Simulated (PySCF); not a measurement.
Molfile (atoms numbered from 1):
```
C6H5NOS
     RDKit          3D

 14 14  0  0  0  0  0  0  0  0999 V2000
    3.4863   -1.4381    0.1845 O   0  0  0  0  0  0  0  0  0  0  0  0
    3.5941    0.0276   -0.0096 S   0  0  0  0  0  4  0  0  0  0  0  0
    2.3198    0.8637   -0.1870 N   0  0  0  0  0  0  0  0  0  0  0  0
    0.9830    0.5018   -0.2024 C   0  0  0  0  0  0  0  0  0  0  0  0
    0.0579    1.5483   -0.3767 C   0  0  0  0  0  0  0  0  0  0  0  0
   -1.3041    1.2828   -0.4066 C   0  0  0  0  0  0  0  0  0  0  0  0
   -1.7630   -0.0284   -0.2642 C   0  0  0  0  0  0  0  0  0  0  0  0
   -0.8520   -1.0715   -0.0905 C   0  0  0  0  0  0  0  0  0  0  0  0
    0.5147   -0.8211   -0.0574 C   0  0  0  0  0  0  0  0  0  0  0  0
    0.4451    2.5630   -0.4860 H   0  0  0  0  0  0  0  0  0  0  0  0
   -2.0151    2.1010   -0.5423 H   0  0  0  0  0  0  0  0  0  0  0  0
   -2.8349   -0.2382   -0.2887 H   0  0  0  0  0  0  0  0  0  0  0  0
   -1.2115   -2.0971    0.0214 H   0  0  0  0  0  0  0  0  0  0  0  0
    1.2329   -1.6296    0.0791 H   0  0  0  0  0  0  0  0  0  0  0  0
  1  2  2  0
  2  3  2  0
  3  4  1  0
  4  5  2  0
  5  6  1  0
  6  7  2  0
  7  8  1  0
  8  9  2  0
  9  4  1  0
  5 10  1  0
  6 11  1  0
  7 12  1  0
  8 13  1  0
  9 14  1  0
M  END
```

Geometry: PBE0-D3(BJ)/def2-SVP; GIAO shifts from PySCF, gas phase, non-relativistic, averaged over equivalent atoms.

At PBE0/pcSseg-1 (185 basis functions, 22 s wall time on 1 thread of an Arm Neoverse V2, shared host):
```
  atoms  δ (ppm)
     O1    574.3
     S2    647.7
     N3    392.6
     C4    150.8
     C7    138.0
  C5/C9    134.5
  C6/C8    134.4
H10/H14     8.58
H11/H13     7.60
    H12     7.57
```

Scale: ¹⁷O (σ = 334.56 ppm) vs H2O; ³³S (σ = 495.66 ppm) against CS2; ¹⁵N (σ = 265.67 ppm) vs NH3; ¹³C (σ = 184.41 ppm), ¹H (σ = 31.27 ppm) vs TMS (reference shieldings calculated alike).

Task: Estimate the result of repeating the calculation with PBE/pcSseg-1.

Result: 
| atoms | δ at PBE/pcSseg-1 | change |
| --- | --- | --- |
| O1 | 571.3 | -3.0 |
| S2 | 608.5 | -39.2 |
| N3 | 375.9 | -16.7 |
| C4 | 148.9 | -1.9 |
| C7 | 135.4 | -2.6 |
| C5/C9 | 132.1 | -2.4 |
| C6/C8 | 132.6 | -1.8 |
| H10/H14 | 8.43 | -0.15 |
| H11/H13 | 7.48 | -0.12 |
| H12 | 7.43 | -0.14 |

Referencing at the same level of theory: ¹⁷O (σ = 334.63 ppm) vs H2O; CS2 for ³³S (σ = 490.84 ppm); NH3 for ¹⁵N (σ = 265.06 ppm); TMS for ¹³C (σ = 180.03 ppm) and ¹H (σ = 31.20 ppm).

The largest change is at S2 (sulfur bonded to N, O). Cost: 185 basis functions, 31 s wall time on 1 thread of an Arm Neoverse V2, shared host. The order of the carbon signals changes between the two levels.

Unscaled 17O shifts of doubly bonded oxygen tend to come out too high, by tens of ppm or more. Experimental scales use liquid or dissolved standards, which lie at an offset from isolated NH3 (liquid NH3: subtract about 20 ppm) and H2O (liquid H2O: subtract about 36 ppm). Unscaled 15N shifts of sp2 nitrogen come out 20 to 40 ppm too high even then.
